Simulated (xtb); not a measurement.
xtb input (GFN2-xTB):

```bash
xtb mol.xyz --gfn 2 --ohess tight --chrg 1 --uhf 1
```
mol.xyz:
```
3

K     -1.17431744    -0.76034303    -1.00201651
O      0.44789518    -0.08270105     0.31710739
H      0.80904316     0.75496010     0.65236894
```

Output:

```
-----------------------------------------------------------
     |                   =====================                   |
     |                           x T B                           |
     |                   =====================                   |
     |                         S. Grimme                         |
     |          Mulliken Center for Theoretical Chemistry        |
     |                    University of Bonn                     |
      -----------------------------------------------------------

   xtb is free software: you can redistribute it and/or modify it under
   the terms of the GNU Lesser General Public License as published by
   the Free Software Foundation, either version 3 of the License, or
   (at your option) any later version.

   xtb is distributed in the hope that it will be useful,
   but WITHOUT ANY WARRANTY; without even the implied warranty of
   MERCHANTABILITY or FITNESS FOR A PARTICULAR PURPOSE.  See the
   GNU Lesser General Public License for more details.

   Cite this work as:
   * C. Bannwarth, E. Caldeweyher, S. Ehlert, A. Hansen, P. Pracht,
     J. Seibert, S. Spicher, S. Grimme, WIREs Comput. Mol. Sci., 2020, 11,
     e01493. DOI: 10.1002/wcms.1493

   for GFN2-xTB:
   * C. Bannwarth, S. Ehlert and S. Grimme., J. Chem. Theory Comput., 2019,
     15, 1652-1671. DOI: 10.1021/acs.jctc.8b01176
   for GFN1-xTB:
   * S. Grimme, C. Bannwarth, P. Shushkov, J. Chem. Theory Comput., 2017,
     13, 1989-2009. DOI: 10.1021/acs.jctc.7b00118
   for GFN0-xTB:
   * P. Pracht, E. Caldeweyher, S. Ehlert, S. Grimme, ChemRxiv, 2019, preprint.
     DOI: 10.26434/chemrxiv.8326202.v1
   for GFN-FF:
   * S. Spicher and S. Grimme, Angew. Chem. Int. Ed., 2020, 59, 15665-15673.
     DOI: 10.1002/anie.202004239

   for ALPB and GBSA implicit solvation:
   * S. Ehlert, M. Stahn, S. Spicher, S. Grimme, J. Chem. Theory Comput.,
     2021, 17, 4250-4261. DOI: 10.1021/acs.jctc.1c00471

   for ddCOSMO and CPCM-X implicit solvation:
   * M. Stahn, S. Ehlert, S. Grimme, J. Phys. Chem. A,
     2023, XX, XXXX-XXXX. DOI: 10.1021/acs.jpca.3c04382

   for DFT-D4:
   * E. Caldeweyher, C. Bannwarth and S. Grimme, J. Chem. Phys., 2017,
     147, 034112. DOI: 10.1063/1.4993215
   * E. Caldeweyher, S. Ehlert, A. Hansen, H. Neugebauer, S. Spicher,
     C. Bannwarth and S. Grimme, J. Chem. Phys., 2019, 150, 154122.
     DOI: 10.1063/1.5090222
   * E. Caldeweyher, J.-M. Mewes, S. Ehlert and S. Grimme, Phys. Chem. Chem. Phys.
     2020, 22, 8499-8512. DOI: 10.1039/D0CP00502A

   for sTDA-xTB:
   * S. Grimme and C. Bannwarth, J. Chem. Phys., 2016, 145, 054103.
     DOI: 10.1063/1.4959605

   in the mass-spec context:
   * V. Asgeirsson, C. Bauer and S. Grimme, Chem. Sci., 2017, 8, 4879.
[...]
                xx          xy          yy          xz          yz          zz
 q only:        2.555       7.157      -2.277       8.438       6.059      -0.278
  q+dip:        2.904       8.033      -2.582       9.485       6.787      -0.322
   full:        2.939       8.032      -2.885       8.991       6.727      -0.053

           -------------------------------------------------
          |                Geometry Summary                 |
Molecule has the following symmetry elements: (Cinf) (sigma)
It seems to be the Cinfv point group
           -------------------------------------------------

      molecular mass/u    :       56.1056466
   center of mass at/Å    :       -0.7673497      -0.5813713      -0.6705343
  moments of inertia/u·Å² :        0.4092832E-07   0.7123276E+02   0.7123276E+02
rotational constants/cm⁻¹ :        0.4118819E+09   0.2366556E+00   0.2366556E+00

 * 2 selected distances

     #   Z          #   Z                                           value/Å
     1  19 K        2   8 O                                       2.3785069 (max)
     2   8 O        3   1 H                                       0.9720239 (min)

 * 2 distinct bonds (by element types)

   Z      Z             #   av. dist./Å        max./Å        min./Å
   1 H    8 O           1     0.9720239     0.9720239     0.9720239
   8 O   19 K           1     2.3785069     2.3785069     2.3785069

           -------------------------------------------------
          |               Frequency Printout                |
           -------------------------------------------------
 vibrational frequencies (cm⁻¹)
eigval :        0.00     0.00     0.00     0.00     0.00   152.40
eigval :      329.30   391.08  3448.71
 reduced masses (amu)
   1: 26.52   2: 32.07   3: 31.83   4: 21.22   5: 26.78   6: 22.39   7:  2.81   8:  2.81
   9:  1.88
 IR intensities (km·mol⁻¹)
   1: 15.45   2: 17.43   3: 17.38   4:  0.36   5:  2.43   6:  5.74   7:273.26   8:244.25
   9:144.24
 Raman intensities (Ä⁴*amu⁻¹)
   1:  0.00   2:  0.00   3:  0.00   4:  0.00   5:  0.00   6:  0.00   7:  0.00   8:  0.00
   9:  0.00
 output can be read by thermo (or use thermo option).
 writing <g98.out> molden fake output.
 recommended (thermochemical) frequency scaling factor: 1.0
           -------------------------------------------------
          |             Thermodynamic Functions             |
           -------------------------------------------------

cin symmetry found (for desy threshold:  0.10E+00) used in thermo

          ...................................................
          :                      SETUP                      :
          :.................................................:
          :  # frequencies                           4      :
          :  # imaginary freq.                       0      :
          :  linear?                              true      :
          :  only rotor calc.                    false      :
          :  symmetry                              cin      :
          :  rotational number                       1      :
          :  scaling factor                  1.0000000      :
          :  rotor cutoff                   50.0000000 cm⁻¹ :
          :  imag. cutoff                  -20.0000000 cm⁻¹ :
          :.................................................:

    mode    ω/cm⁻¹     T·S(HO)/kcal·mol⁻¹    T·S(FR)/kcal·mol⁻¹   T·S(vib)
   ------------------------------------------------------------------------
       1    152.40    -0.78774 ( 98.85%)    -0.72571 (  1.15%)    -0.78702
   ------------------------------------------------------------------------

   temp. (K)  partition function   enthalpy   heat capacity  entropy
                                   cal/mol     cal/K/mol   cal/K/mol   J/K/mol
 298.15  VIB   2.84                  842.199      4.996      4.900
         ROT   876.                  592.502      1.987     15.451
         INT  0.249E+04             1434.701      6.983     20.351
         TR   0.407E+27             1481.254      4.968     37.978
         TOT                        2915.9547    11.9510    58.3286   244.0470

       T/K    H(0)-H(T)+PV         H(T)/Eh          T*S/Eh         G(T)/Eh
   ------------------------------------------------------------------------
    298.15    0.464687E-02    0.144919E-01    0.277138E-01   -0.132219E-01
   ------------------------------------------------------------------------

         :::::::::::::::::::::::::::::::::::::::::::::::::::::
         ::                  THERMODYNAMIC                  ::
         :::::::::::::::::::::::::::::::::::::::::::::::::::::
Note: The following floating-point exceptions are signalling: IEEE_UNDERFLOW_FLAG IEEE_DENORMAL
normal termination of xtb
         :: total free energy          -4.281376185926 Eh   ::
         ::.................................................::
         :: total energy               -4.268154320274 Eh   ::
         :: zero point energy           0.009845078695 Eh   ::
         :: G(RRHO) w/o ZPVE           -0.023066944347 Eh   ::
         :: G(RRHO) contrib.           -0.013221865652 Eh   ::
         :::::::::::::::::::::::::::::::::::::::::::::::::::::

optimized geometry written to: xtbopt.xyz

           -------------------------------------------------
          | TOTAL ENERGY               -4.268154320274 Eh   |
          | TOTAL ENTHALPY             -4.253662371904 Eh   |
          | TOTAL FREE ENERGY          -4.281376185926 Eh   |
          | GRADIENT NORM               0.000027017324 Eh/α |
          | HOMO-LUMO GAP               3.900419105156 eV   |
           -------------------------------------------------

------------------------------------------------------------------------
------------------------------------------------------------------------
 total:
 SCF:
 ANC optimizer:
 analytical hessian:
```
